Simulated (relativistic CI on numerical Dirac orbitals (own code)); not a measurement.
Calculated at this level of theory: Dirac-Coulomb-Breit CI, separate exchange-only KLI orbitals for each configuration, QED by a radiative potential, unscaled Slater integrals (own radial code, finite nucleus).

The strongest absorption lines from the ground level of an ion, among the configurations computed and to levels below about 198 eV (vacuum wavelength in nm, gf): 7.5713 (0.7), 7.6036 (0.13), 7.8538 (0.66), 7.9514 (0.29), 7.9971 (0.39), 8.0801 (0.26), 8.1643 (0.39), 8.4740 (0.15).

Which ion is it?
A. Md XXVII
B. Es XXVII
C. Md XXXI
D. Md XXIX

D. Md XXIX has 73 electrons and the ground level 5s2.5p6.5d5 4P_5/2; the strongest line goes to 5s2.5p6.5d4.5f 4G°_7/2. The pattern of lines fixes the number of electrons, and along that sequence the line energies rise steadily with the charge (about as its square where n changes within one kind of shell, about linearly where n is kept but much faster in heavy ions where fine structure, which grows about as Z⁴, sets the gap, and irregularly where shells cross), which fixes Z. Configurations outside the model, such as inner-shell arrays, can give stronger lines. At this charge energies of transitions that change n are usually good to better than 1 %, and those within a shell (Δn = 0) to a few per cent. Terms inside the open d or f shell come out 10 to 20 % too wide with unscaled integrals.

LS names give the leading component of a level, which can be under half, so a name can repeat, a term be missing and a line seem to break the LS rules.

The calculation behind this took 1.5 s (wall time) on one thread of Intel Xeon Platinum 8375C (Ice Lake). The host was shared, so the time is rough.
